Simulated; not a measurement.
A made-up structure of C2H2BO, doublet:

```
atom    x (Å)    y (Å)    z (Å)
  B1   0.0876  -2.3319   1.0279
  C2   0.2920  -1.1927   0.3610
  O3   0.5876  -0.1456  -0.3237
  C4  -0.1488   0.9505  -0.3436
  H5  -0.2490  -2.9243   1.9543
  H6  -1.0548   0.9797   0.2465
```

It is relaxed with PBE-D4/def2-SVP and then PBE0-D4/def2-TZVP. Atoms count as bonded within 1.22 times the sum of their covalent radii (H–H: 0.88 Å). The end point is not checked to be a true minimum.

Question: Does its bonding change? (A judgement: the text doesn't fix the answer.)

Answer: The calculation gives: No: no bond forms or breaks.

Where it ends: The first stage lowers the energy by 0.41 eV in 9 steps. It ends as C₂H₂BO ([BH][C][O][CH]):
B1  (0.002, -2.161, 1.171)
C2  (0.304, -1.103, 0.406)
O3  (0.623, -0.110, -0.379)
C4  (-0.208, 0.932, -0.481)
H5  (-0.257, -3.072, 1.859)
H6  (-0.950, 0.849, 0.346)
(Å)

Labels in which every atom is bracketed show which atoms are joined, not bond orders.

For scale, one of the runs: PBE0-D4/def2-TZVP relaxation, 136 basis functions, launched by `dft run in.yaml --threads 2 --pin off --events-out ev --progress --plain --max-ram 4352MiB`. Hardware: 2 CPU threads of an Arm Neoverse V1, shared host. Wall time about 87 s.
